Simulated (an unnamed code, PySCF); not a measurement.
Species: CH$_{3}$BF$_{2}$O, net charge 0, singlet state. 
Structure (B3LYP-D3(BJ)/def2-TZVP (unnamed code) minimum search):
SMILES: COB(F)F
```xyz
8

B      0.5203     0.0419    -0.1057
F      0.6107    -1.2756    -0.2944
F      1.6246     0.7613    -0.2492
O     -0.6252     0.6558     0.2181
C     -1.8617    -0.0378     0.3927
H     -2.2224     0.1546     1.4024
H     -2.5803     0.3556    -0.3254
H     -1.7443    -1.1109     0.2434
```
Charge 0, spin multiplicity 1.

Property: atomisation energy (electronic, to ground-state atoms), in kJ/mol. Correlated levels leave the core frozen unless marked. UHF or UKS for open shells. No spin-orbit coupling. No relativistic terms. The coupled-cluster limit lacks core correlation, which all-electron functionals hold. CBS(X,Y): correlation extrapolated as X^-3; Hartree-Fock from the larger set.

```csv
level,program,atomisation energy (kJ/mol)
HF/def2-TZVPD,PySCF,2632.2
```

**Question.** Predict the CCSD(T)/CBS(cc-pVTZ,cc-pVQZ) result (unnamed code).

**Answer.** 3512.6 kJ/mol, so HF/def2-TZVPD differs from it by -880.4 kJ/mol.
